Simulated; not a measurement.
Someone proposes this structure and relaxes it. Ga(Me)(NH2), multiplicity 4.

```xyz
8

Ga     0.4857     0.3197     1.0677
C     -0.2653     1.2300    -0.7889
H     -1.2195     1.7241    -0.5919
H     -0.3359     0.5201    -1.5154
H      0.4354     2.0611    -1.1116
N      0.4734    -1.6047     0.9008
H     -0.3289    -2.0374     0.4352
H      0.7550    -2.2129     1.6043
```
Charge 0, spin multiplicity 4.

Q: Describe the outcome of relaxing it with PBE0/def2-TZVP, unrestricted as run.

A: After 18 energy evaluations the energy has fallen by 22.7 kcal/mol and the intended bonds are there, in a shape that is bent, 88°. The end point (Cs): minimum.

Final geometry:
```xyz
8

Ga     1.3655     0.3892     0.6293
C     -0.2634     0.9674    -0.6041
H     -1.1893     1.0076    -0.0366
H     -0.3281     0.3378    -1.4876
H      0.1044     1.9671    -0.8471
N      0.4465    -1.3938     0.9100
H      0.3221    -1.9424     0.0600
H     -0.4579    -1.3330     1.3763
```

At this level the state lies 87.2 kcal/mol above the end found at multiplicity 2. At the end point <S²> = 3.76. Bonds are judged by distance (1.2 times the sum of covalent radii, 1.32 for bridging hydrogen, 1.5 where pieces are held stiffly; atoms across a flat four-ring of two O, N, S or halogen bridges, and doubly bridged s-block atoms, are not joined).
